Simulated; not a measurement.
An input meant for [Li(H2O)4]+ (LiO4H8⁺) (charge 1, singlet; atoms displaced at random, 0.15 Å in each coordinate).

```yaml
crystal:
  periodic: [false, false, false]
  atoms:
    - {symbol: Li, position_ang: [-0.090327, -0.130444, -0.118838]}
    - {symbol: O, position_ang: [-0.052877, 0.243128, 1.942321]}
    - {symbol: H, position_ang: [-0.072391, 0.063793, 2.590412]}
    - {symbol: H, position_ang: [0.985676, 1.026104, 2.155968]}
    - {symbol: O, position_ang: [1.650145, -0.361984, -0.368073]}
    - {symbol: H, position_ang: [2.213489, 0.162883, -1.432567]}
    - {symbol: H, position_ang: [2.601104, -0.973715, -0.472973]}
    - {symbol: O, position_ang: [-0.834927, 1.582604, -0.887455]}
    - {symbol: H, position_ang: [-0.886753, 1.575292, -1.728418]}
    - {symbol: H, position_ang: [-0.909211, 2.350266, -0.486305]}
    - {symbol: O, position_ang: [-0.991727, -1.299675, -0.310986]}
    - {symbol: H, position_ang: [-2.270178, -1.685316, -0.237132]}
    - {symbol: H, position_ang: [-0.744044, -2.282169, -0.385758]}
basis:
  gaussian: {orbitals: def2-SVPD}
total_charge: 1
magnetization: {spin_polarized: true, initial_magnetization: 0}
hamiltonian: {xc: {name: B3LYP-D3}}
scf: {lower_state_search: full}
output: {forces: true}
```

```sh
$ dft run in.yaml --threads 4 --pin off --events-out ev --progress --plain --max-ram 3916MiB
```

It prints (some lines left out):

```
Error: YAML parse error: error: line 21 column 19: hamiltonian.xc: no functional is named "B3LYP-D3"; the names, which are not case-sensitive, are SVWN5, SPW92, PBE, PBE0, PBEsol, revPBE, revPBE0, RPBE, rPW86-PBE, HSE06, wPBEh, LC-wPBE, HISS, HF, BLYP, B3LYP, B3LYP5, BHLYP, CAM-B3LYP, r2SCAN, r2SCANh, r2SCAN0, r2SCAN50, B97, wB97, wB97X, wB97X-V, B97M-V, wB97M-V, B2PLYP, B2GP-PLYP, PBE0-DH, PBE-QIDH
19 | total_charge: 1
20 | magnetization: {spin_polarized: true, initial_magnetization: 0}
21 | hamiltonian: {xc: {name: B3LYP-D3}}
22 | scf: {lower_state_search: full}
23 | output: {forces: true}
```

Task: What is wrong with this run?

Result: The method's name isn't one that the program takes here. The input was rejected before any iteration.

Run time: the run behind this (13 atoms in its input) lasted 0.05 s of wall time on 4 threads of Arm Neoverse V1. The host was shared with other jobs. The program was a development build.
